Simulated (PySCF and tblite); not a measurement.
Computed ¹H and ¹³C shifts (ppm) of 4 molecules with 8 carbons each, averaged over conformers at 298.15 K: GIAO PBE0/pcSseg-1 on GFN2-xTB geometries, unscaled, against TMS (¹H), TMS (¹³C) at the same level; H on other atoms than carbon is left out (PySCF, tblite).

P. ¹H: 5.10 (2H), 2.42 (2H), 2.10 (2H), 2.06 (2H), 1.95 (1H), 1.47 (2H) ¹³C: 156.0 (1C), 137.1 (1C), 115.3 (1C), 46.4 (1C), 37.7 (2C), 31.1 (2C)
Q. ¹H: 2.19 (1H), 2.14 (1H), 2.02 (1H), 2.00 (1H), 1.91 (1H), 1.83 (1H), 1.73 (1H), 1.52 (1H), 1.16 (3H), 1.09 (1H) ¹³C: 95.5 (1C), 73.9 (1C), 49.1 (1C), 39.9 (1C), 37.3 (1C), 37.3 (1C), 29.3 (1C), 21.6 (1C)
R. ¹H: 6.59 (1H), 6.04 (1H), 5.32 (1H), 5.21 (1H), 2.31 (2H), 2.16 (2H), 1.68 (2H), 1.61 (2H) ¹³C: 148.4 (1C), 143.3 (1C), 139.0 (1C), 115.5 (1C), 30.8 (1C), 27.5 (1C), 26.6 (1C), 26.2 (1C)
S. ¹H: 2.43 (1H), 2.19 (1H), 2.09 (1H), 1.83 (1H), 1.75 (1H), 1.64 (1H), 1.57 (1H), 1.39 (3H), 1.20 (1H) ¹³C: 126.5 (1C), 39.9 (1C), 34.8 (1C), 32.4 (1C), 30.6 (1C), 29.7 (1C), 17.9 (1C), 5.0 (1C)

The molecules:
1. C₈H₁₁F₃, SMILES C=C1CCC(C(F)(F)F)CC1
2. C₈H₁₁N, SMILES C[C@@H]1CC[C@@H]2[C@H](C#N)[C@@H]21
3. C₈H₁₂, SMILES C#C[C@@H]1CCC[C@H]1C
4. C₈H₁₂, SMILES C=CC1=CCCCC1

(1) Which spectrum belongs to which molecule?

Unscaled shifts at such levels can be off by 15 ppm or more for ¹³C and 0.8 ppm for ¹H.

For scale, the study of C=C1CCC(C(F)(F)F)CC1 took 2.6 min on 1 thread of Arm Neoverse V1, shared host (rough), launched as `OMP_NUM_THREADS=1 python ens_run.py task.json out`.

## Answers

(1) P is 1; Q is 3; R is 4; S is 2.

Assigned:
1. [CH2:1]=[C:2]1[CH2:3][CH2:4][CH:5]([C:6]([F:7])([F:8])[F:9])[CH2:10][CH2:11]1: ¹³C: 156.0 (C2), 137.1 (C6), 115.3 (C1), 46.4 (C5), 37.7 (C3/C11), 31.1 (C4/C10) ppm.
2. [CH3:1][C@@H:2]1[CH2:3][CH2:4][C@@H:5]2[C@H:6]([C:7]#[N:8])[C@H:9]12: ¹³C: 126.5 (C7), 39.9 (C2), 34.8 (C9), 32.4 (C3), 30.6 (C4), 29.7 (C5), 17.9 (C1), 5.0 (C6) ppm.
3. [CH:1]#[C:2][C@@H:3]1[CH2:4][CH2:5][CH2:6][C@H:7]1[CH3:8]: ¹³C: 95.5 (C2), 73.9 (C1), 49.1 (C7), 39.9 (C6), 37.3 (C3), 37.3 (C4), 29.3 (C5), 21.6 (C8) ppm.
4. [CH2:1]=[CH:2][C:3]1=[CH:4][CH2:5][CH2:6][CH2:7][CH2:8]1: ¹³C: 148.4 (C2), 143.3 (C3), 139.0 (C4), 115.5 (C1), 30.8 (C5), 27.5 (C8), 26.6 (C6), 26.2 (C7) ppm.
